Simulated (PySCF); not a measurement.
**Structure revision by computed shifts**

A compound C₉H₈FP gives the data below (simulated from a calculation) and was assigned the structure `Cc1[pH]c2ccccc2c1F`.

13C{1H} NMR (computed): δ 171.9 (C), 146.5 (C), 135.5 (CH), 132.5 (CH), 121.9 (CH), 119.6 (CH), 111.1 (C), 79.3 (C), 6.2 (CH3).

1H NMR (300 MHz, computed): δ 7.76 (m, 1H), 7.62 (m, 1H), 7.28 (m, 1H), 7.16 (m, 1H), 5.43 (m, 1H), 2.20 (s, 3H).

Computed data (PySCF): structure optimised with GFN2-xTB, NMR shieldings at PBE0/pcSseg-1/GIAO. No relativistic terms, a single conformation, rapidly exchanging positions averaged, gas phase.

Scale: TMS for 1H (σref 31.72) and 13C (σref 186.93) (reference shieldings calculated alike).

(1) Compare with the shifts computed for the proposed structure, pairing carbons in order of shift.

(2) Which isomer fits?

Answers

(1) Atoms are numbered as in `[CH3:1][c:2]1[pH:3][c:4]2[cH:5][cH:6][cH:7][cH:8][c:9]2[c:10]1[F:11]`. Hydrogens are named by the atom that carries them.

| atom | computed for proposal | given list | difference |
| --- | --- | --- | --- |
| C10 | 166.5 | 171.9 | -5.4 |
| C9 | 145.2 | 146.5 | -1.3 |
| C4 | 142.5 | 135.5 | +7.0 |
| C5 | 136.1 | 132.5 | +3.6 |
| C7 | 133.2 | 121.9 | +11.3 |
| C6 | 131.2 | 119.6 | +11.6 |
| C8 | 125.4 | 111.1 | +14.3 |
| C2 | 124.7 | 79.3 | +45.4 |
| C1 | 14.3 | 6.2 | +8.1 |

The rms difference is 17.3 ppm and the largest +45.4 ppm at C2 (unsaturated ring carbon). The carbon types in order of shift don't match either: C, C, C, CH, CH, CH, CH, C, CH3 for the proposal against C, C, CH, CH, CH, CH, C, C, CH3 in the data. The proposal doesn't fit.

(2) SMILES CC#CPc1cccc(F)c1.

δC 171.9: aromatic carbon bearing fluorine; σ withdrawal by the attached heteroatom moves it downfield of the ring CH carbons. δC 146.5: substituted aromatic carbon. δC 135.5, 132.5, 121.9, 119.6: aromatic CH. δC 111.1, 79.3: alkyne carbon.

Other isomers checked: Cc1c(F)[pH]c2ccccc12 (rms 18.3 ppm).

The data come from this structure; uniqueness wasn't tested.

Splittings by 19F and 31P in the carbon and heteronuclear signals aren't shown, as no couplings were computed. Shifts are as computed. Against solution values, carbons near 30 ppm lie about +3 ppm off and those near 130 ppm about +5 ppm. Of 1211 compounds with measured shifts, 218 miss one by over three times the rms of a fit or turn the order of signals round; such compounds aren't used in these exercises. Multiplicities follow the n + 1 count of equivalent neighbours, as no J values were calculated; m marks all less simple cases, F and P coupling included.

Time and hardware: 3 timed runs behind this (PBE0/pcSseg-1 NMR shielding; inputs of 19 atoms) took 84 s to 2.4 min of wall time each, on one thread of Arm Neoverse N1 (where recorded). Some hosts were shared, so the times are rough.
